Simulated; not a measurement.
A geometry optimisation was started from the structure below. [Hf(OH)3]+ (intended: SMILES [OH][Hf+]([OH])[OH]), torsions set: O2-Hf1-O4-H5 = 90 deg, O2-Hf1-O6-H7 = 120 deg.

```xyz
7

Hf     0.0720    -0.0123    -0.0341
O      1.5882    -0.0393    -1.0877
H      2.4878    -0.3549    -1.2419
O     -0.3918    -0.8479     1.5483
H     -0.2926    -0.5983     2.4776
O     -1.2836     1.0640    -0.7060
H     -2.1803     0.7887    -0.9560
```
Charge +1, spin multiplicity 1.

Method: PBE0/def2-TZVP with def2 ECPs, restricted.

After 10 energy evaluations the energy has fallen by 0.96 eV and the intended bonds are there. The end point (C3v): minimum. The set torsions now read 64, -64°.

Final geometry:
Bond lengths (Å): Hf1–O2 1.870, Hf1–O4 1.870, Hf1–O6 1.870, O2–H3 0.958, O4–H5 0.958, O6–H7 0.958; angles (°): O2–Hf1–O4 112.3, O2–Hf1–O6 112.3, O4–Hf1–O6 112.3, Hf1–O2–H3 167.3, Hf1–O4–H5 167.2, Hf1–O6–H7 167.2.

Spin–orbit coupling is left out, which matters for heavy atoms. Bonds are judged by distance (1.2 times the sum of covalent radii, 1.32 for bridging hydrogen, 1.5 where pieces are held stiffly; atoms across a flat four-ring of two O, N, S or halogen bridges, and doubly bridged s-block atoms, are not joined).
